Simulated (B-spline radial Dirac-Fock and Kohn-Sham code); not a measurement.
Atomic SCF run for Fm²⁺

ΔSCF core binding energies without Breit or QED terms, calculated with a radial finite-basis atomic code.

Input (task.json):

```json
{"items": [{"Z": 100, "q": 2, "cfg": [[1, 0, 2], [2, 0, 2], [2, 1, 6], [3, 0, 2], [3, 1, 6], [3, 2, 10], [4, 0, 2], [4, 1, 6], [4, 2, 10], [4, 3, 14], [5, 0, 2], [5, 1, 6], [5, 2, 10], [5, 3, 12], [6, 0, 2], [6, 1, 6]], "A": 257, "rrms": 5.8852, "do": "settings", "holes": ["K", "L3", "M5"],
  "settings": [{"rel": "dirac", "method": "hf", "nuc": "fermi", "radius_factor": 1.0, "rmax": 25.0, "h": 0.3, "order": 8, "points": 10, "c_factor": 10.0, "maxit": 60, "damp": 0.0, "ndamp": 3, "tol": 1e-08}]}]}
```

Command: `python xray2_run.py task.json out`

Ground-state iterations:

```
iter   energy (Ha)        error
   1   -31287.23873796  4.59e+00
   2   -31292.43589560  8.83e-01
   3   -31227.35312010  1.31e+00
   4   -31267.85231318  1.58e+00
   5   -31198.61198421  1.86e+00
   6   -31303.51319370  4.51e-01
   7   -31306.44118371  1.42e-01
   8   -31306.82018957  1.00e-02
   9   -31306.82295912  7.16e-03
  10   -31306.82373642  1.62e-03
  11   -31306.82379790  5.16e-05
  12   -31306.82379794  1.21e-05
  13   -31306.82379795  1.04e-06
```

The ground state converged in 13 iterations, with total energy -31306.82380 Ha, virial ratio 1.99843 and highest orbital energy -35.95 eV. ΔSCF binding energies: K (1s) 120262.0 eV, L3 (2p3/2) 20684.9 eV, M5 (3d5/2) 4653.5 eV.
